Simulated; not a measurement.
The mean radii <r> (bohr) of the occupied orbitals of an atom or ion are listed with their occupations. Method: scalar-relativistic Kohn-Sham, PBEsol, spin-polarised, spherical densities, finite nucleus; Fermi nuclear charge, rms radius of each element as measured or else 0.836 A^(1/3) + 0.57 fm; computed with a radial shooting solver on a logarithmic mesh with Libxc functionals.

orbital  occ.      <r>
1s up       1  0.01051
1s down     1  0.01051
2s up       1  0.04410
2s down     1  0.04410
2p up       3  0.04359
2p down     3  0.04359
3s up       1   0.1147
3s down     1   0.1147
3p up       3   0.1232
3p down     3   0.1232
3d up       5   0.1133
3d down     5   0.1133
4s up       1   0.2450
4s down     1   0.2450
4p up       3   0.2720
4p down     3   0.2720
4d up       5   0.2808
4d down     5   0.2808
4f up       7   0.2679
4f down     7   0.2679
5s up       1   0.4873
5s down     1   0.4874
5p up       3   0.5601
5p down     3   0.5601
5d up       5   0.6370
5d down     5   0.6366
6s up       1    1.025
6s down     1    1.019
6p up       3    1.284
6p down     3    1.269
5f up       7   0.8020
5f down     7   0.7961
6d up       4    1.801
7s up       1    2.345

Name the element and its charge. Open shells, if any, are filled with parallel spins first.

Answer. Z = 108, hassium, charge +3: Hs3+ in [Rn] 5f14 6d4 7s1. The 1s radius gives Z: for a bare nucleus <r> = (2 gamma + 1)/(2Z) with gamma = sqrt(1 - (Z/c)^2), 0.01033 bohr for Z = 108, and screening makes it slightly larger (0.01051 here). The occupations add up to 105, and the charge is Z minus that.

The calculation behind this took 0.52 s on one thread (processor not recorded).
